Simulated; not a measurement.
Isolated molecules relaxed with PBE0-D4/def2-TZVP; ΔE leaves out vibrations. CCSD(T)/CBS is the MP2 limit (def2-TZVPP, def2-QZVPP) plus CCSD(T) − MP2 in def2-TZVPP, frozen cores. This one scheme is used for every species. Functionals use def2-TZVPP. def2 core potentials past Kr. For Sn outer-core shells are correlated without core-valence functions, which leaves a few kJ/mol of doubt a bond.

Consider the cleavage of the Sn–Si bond: `B[SiH](Cl)[SnH3]` + H–F → `[F][SnH3]` + `B[SiH2]Cl`.

`B[SiH](Cl)[SnH3]`:

Cartesian coordinates in Å:
```
B 0.926 1.058 -0.084
Si -0.922 1.282 0.143
Cl -2.304 1.421 -1.353
Sn 0.235 -1.324 0.027
H 1.562 1.047 0.933
H 1.429 1.102 -1.165
H -1.678 1.157 1.412
H 1.778 -1.867 -0.440
H -0.918 -1.959 -1.065
H -0.107 -1.918 1.592
```

H–F:

Cartesian coordinates in Å:
```
F 0.443 0.106 0.067
H -0.443 -0.106 -0.067
```

`[F][SnH3]`:

Z-matrix (Å, degrees):
```
Sn
F 1 1.926
H 1 1.701 2 104.7
H 1 1.701 2 104.7 3 -120.0
H 1 1.701 2 104.7 3 120.0
```

`B[SiH2]Cl`:

Cartesian coordinates in Å:
```
B 0.975 -0.577 0.491
Si -0.639 0.275 -0.334
Cl -0.715 2.323 -0.087
H 1.091 -1.765 0.404
H 1.827 0.036 1.059
H -0.661 0.001 -1.797
H -1.878 -0.292 0.264
```

```json
{"level": "r2SCANh-D4", "ΔE (kJ/mol)": "-11.3"}
{"level": "MP2/def2-SVP", "ΔE (kJ/mol)": "-24.9"}
{"level": "CCSD/def2-SVP", "ΔE (kJ/mol)": "-39.5"}
{"level": "SCS-MP2/def2-QZVPP", "ΔE (kJ/mol)": "-30.0"}
```

Q: What does CCSD(T)/CBS give? (An estimate is asked.)

A: Computed: -14.3 kJ/mol. The listed levels differ from it by 3.0, -10.6, -25.2, -15.7 kJ/mol.

Q: What do rigid-rotor, harmonic-oscillator terms from PBE0-D4/def2-TZVP frequencies (298.15 K, 1 bar) make of the CCSD(T)/CBS value? (Best estimate.)

A: Computed: ΔZPE = -2.4 kJ/mol, ΔH = -20.7 kJ/mol, ΔS = 6 J/(mol·K), ΔG = -22.5 kJ/mol. Modes under 50 cm⁻¹ make the entropy rough.

Largest T1 diagnostic among the species: 0.014.

The D4 term adds +14.5 kJ/mol with B3LYP and +8.0 kJ/mol with PBE0; it sums over pairs of atoms, weighted by their polarisabilities, and B3LYP, whose exchange is more repulsive, gets the larger term. In def2-TZVPP, CCSD(T) changes the Hartree–Fock value by +97.3 kJ/mol (the triples alone add +14.7 kJ/mol) and MP2 by +110.8 kJ/mol. Leaving LDA and LC-ωPBE aside and taking each functional with its dispersion term where it has one, the values, not all of them listed here, spread over 57.4 kJ/mol, from BHLYP-D4 to PBE-D4. LDA lies +35.1 kJ/mol from PBE without D4.

B3LYP here is the variant with VWN-RPA as its local correlation; programs differ in this.

Wall-clock times of runs on species here (2 to 10 atoms): CCSD(T)/def2-QZVPP single point, 0.75 s on 2 threads; PBE0-D4/def2-TZVPP single point (4 runs), 0.15 to 2.8 s each on 2 to 4 threads; BHLYP-D4/def2-TZVPP single point (4 runs), 0.2 to 2.9 s each on 2 to 4 threads; r2SCANh-D4/def2-TZVPP single point (4 runs), 0.45 to 4.2 s each on 2 to 4 threads; MP2/def2-QZVPP single point (3 runs), 3.6 to 16 s each on 2 to 4 threads; PBE0-D4/def2-TZVP vibrational analysis (4 runs), 1.2 s to 2 min each on 2 to 4 threads. The processor was Arm Neoverse V2 (where recorded). Some hosts were shared with other jobs. The program was a development build.
